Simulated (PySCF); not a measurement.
Ge(H)2(PH2)2 (GeH₆P₂), SMILES [PH2][GeH2][PH2]. Heavy atoms are numbered as in [GeH2:1]([PH2:2])[PH2:3]. Hydrogens are named by the atom that carries them.

The structure is a stationary point at PBE-D3(BJ)/def2-SVP. The structure was generated by enumeration, and PubChem lists no compound with its InChIKey, so it may never have been made. One conformer was computed; it need not be the lowest.

Computed with PBE0/def2-TZVPD in PySCF.

Mulliken values depend strongly on the basis, most of all with diffuse functions as here. ESP charges are fitted to the potential on shells at 1.4 to 2.0 van der Waals radii. Atomic charges (e), one atom of each kind:

```
atom        Mulliken  meta-Löwdin  ESP fit    IAO
----------  --------  -----------  -------  -----
Ge1 (GeH2)     -0.09         0.26     0.24   0.30
P2 (PH2)       -0.37        -0.12    -0.22  -0.07
H on Ge1        0.12        -0.05    -0.04  -0.07
H on P2         0.15         0.02     0.07   0.00
```
